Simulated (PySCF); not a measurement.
CH5BCl2O, neutral, multiplicity 1.

```xyz
10

B     -0.0857     0.3214     0.0000
Cl    -0.2414    -0.6874     1.5444
Cl    -0.2414    -0.6874    -1.5444
C     -0.8179     1.7163     0.0000
H     -0.5674     2.3090    -0.8946
H     -0.5674     2.3090     0.8946
H     -1.9089     1.5615     0.0000
O      1.5934     0.6252     0.0000
H      1.9204     0.1429    -0.7832
H      1.9204     0.1429     0.7832
```

Coordinates come from a B3LYP-D3(BJ)/def2-SVP optimisation. The structure was generated by enumeration; whether it is a known compound was not checked.

Method: PBE/pcSseg-1 in PySCF. Non-relativistic, no solvent.

Problem. Give the absolute GIAO shielding of each atom: isotropic value and principal components (ppm). (Estimate from the structure and the level; the computed values follow.)

Solution. 
| atom | σ(iso) | σ11 | σ22 | σ33 | span |
|---|---|---|---|---|---|
| B1 | 74.5 | 60.4 | 71.8 | 91.3 | 30.9 |
| Cl2 | 790.9 | 600.1 | 818.7 | 953.9 | 353.8 |
| Cl3 | 790.9 | 600.1 | 818.7 | 953.9 | 353.8 |
| C4 | 168.2 | 158.2 | 164.6 | 181.8 | 23.6 |
| H5 | 30.7 | 26.8 | 28.9 | 36.3 | 9.5 |
| H6 | 30.7 | 26.8 | 28.9 | 36.3 | 9.5 |
| H7 | 30.5 | 27.2 | 28.2 | 36.0 | 8.7 |
| O8 | 195.9 | 104.8 | 204.9 | 277.8 | 172.9 |
| H9 | 27.4 | 20.3 | 26.4 | 35.4 | 15.1 |
| H10 | 27.4 | 20.3 | 26.4 | 35.4 | 15.1 |
